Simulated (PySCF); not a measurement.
## Electron correlation in Bi+ (bismuth, charge +1)

[Xe] 4f14 5d10 6s1 6p2 7s1, high-spin 5P determinant (an excited configuration). All numbers are calculated (PySCF 2.14, scalar relativity by spin-free X2C-1e, in aug-cc-pwCVTZ-DK3 (11s10p8d5f1g, 125 functions)). Frozen: [Xe] 4f14 5d10; 4 electrons correlated.

| level | correlation energy (mhartree) |
| --- | --- |
| CCSD | -19.16 |
| (T) | -0.27 |
| CCSD(T) | -19.43 |

Diagnostics: T1 = 0.0088, D1 = 0.0239, largest double amplitude 0.033.

Spin-orbit coupling is strong in this species (close to jj coupling), so the high-spin LS determinant is a model state, not a physical level. The outer electron is Rydberg-like, and this basis confines it to a smaller radius and binds it less than a complete one would.

Cost of the coupled-cluster step: of the order of 17 core-seconds, for 4 correlated electrons.

Iterations:

```
CC2 = 0
CCSD nocc = (np.int64(4), np.int64(0)), nmo = (86, 86)
frozen orbitals [[0, 1, 2, 3, 4, 5, 6, 7, 8, 9, 10, 11, 12, 13, 14, 15, 16, 17, 18, 19, 20, 21, 22, 23, 24, 25, 26, 27, 28, 29, 30, 31, 32, 33, 34, 35, 36, 37, 38], [0, 1, 2, 3, 4, 5, 6, 7, 8, 9, 10, 11, 12, 13, 14, 15, 16, 17, 18, 19, 20, 21, 22, 23, 24, 25, 26, 27, 28, 29, 30, 31, 32, 33, 34, 35, 36, 37, 38]]
max_cycle = 100
direct = 0
conv_tol = 1e-08
conv_tol_normt = 1e-06
diis_space = 8
diis_start_cycle = 0
Init t2, MP2 energy = -0.0140990535085894
Init E_corr(UCCSD) = -0.0140990535097
cycle = 1  E_corr(UCCSD) = -0.0175317630698473  dE = -0.00343270956  norm(t1,t2) = 0.0294606
cycle = 2  E_corr(UCCSD) = -0.018532605783597  dE = -0.00100084271  norm(t1,t2) = 0.0119612
cycle = 3  E_corr(UCCSD) = -0.0190897784281111  dE = -0.000557172645  norm(t1,t2) = 0.00643865
cycle = 4  E_corr(UCCSD) = -0.0190719797910044  dE = 1.77986371e-05  norm(t1,t2) = 0.003797
cycle = 5  E_corr(UCCSD) = -0.0191509318359582  dE = -7.8952045e-05  norm(t1,t2) = 0.0024104
cycle = 6  E_corr(UCCSD) = -0.0191523918435974  dE = -1.46000764e-06  norm(t1,t2) = 0.00106454
cycle = 7  E_corr(UCCSD) = -0.0191649180779621  dE = -1.25262344e-05  norm(t1,t2) = 0.000509794
cycle = 8  E_corr(UCCSD) = -0.019158987670336  dE = 5.93040763e-06  norm(t1,t2) = 0.000114422
cycle = 9  E_corr(UCCSD) = -0.0191611680286154  dE = -2.18035828e-06  norm(t1,t2) = 3.85569e-05
cycle = 10  E_corr(UCCSD) = -0.0191605039417048  dE = 6.64086911e-07  norm(t1,t2) = 2.11157e-05
cycle = 11  E_corr(UCCSD) = -0.0191605615675978  dE = -5.7625893e-08  norm(t1,t2) = 1.17001e-05
cycle = 12  E_corr(UCCSD) = -0.0191604839721508  dE = 7.7595447e-08  norm(t1,t2) = 1.86079e-06
cycle = 13  E_corr(UCCSD) = -0.0191604804280582  dE = 3.5440926e-09  norm(t1,t2) = 1.46625e-07
UCCSD converged
E(UCCSD) = -21526.28717815073  E_corr = -0.01916048042805816
UCCSD(T) correction = -0.000273085777916374
```

Spin-orbit coupling is strong in this species, so the high-spin LS determinant is a model state.
